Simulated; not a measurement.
All-electron atom: Lr LVIII in [Kr] 4d10.

All-electron calculation, non-relativistic Kohn-Sham, LB94 model potential, spin-polarised, spherical densities, point nucleus; relativity is left out, which matters for an element this heavy. Program: a radial shooting solver on a logarithmic mesh with Libxc functionals.

Energy parts (hartree):
kinetic: 31186.9733
electron-nucleus: -68359.3256
Hartree: 6402.3459
(The LB94 potential has no energy functional, so no total or exchange-correlation energy is given.)

Orbitals (lengths in bohr, moments of r in powers of bohr; r(max) is where P^2 peaks):
| orbital | occ. | eigenvalue (hartree) | r(max) |
|---|---|---|---|
| 1s | 2 | -4787.714 | 0.009744 |
| 2s | 2 | -941.2400 | 0.05253 |
| 2p | 6 | -917.6448 | 0.04059 |
| 3s | 2 | -325.3632 | 0.1402 |
| 3p | 6 | -313.8824 | 0.1310 |
| 3d | 10 | -292.5065 | 0.1016 |
| 4s | 2 | -152.9329 | 0.2895 |
| 4p | 6 | -147.4775 | 0.2839 |
| 4d | 10 | -137.6168 | 0.2670 |
| 5s | 0 | -89.45560 | 0.5102 |
| 5p | 0 | -86.74864 | 0.5098 |

The highest occupied level is 4d at -3744.7 eV. The density falls to 0.001 e/bohr^3 at r = 0.80 bohr.

The calculation behind this took 0.21 s on one thread (processor not recorded).
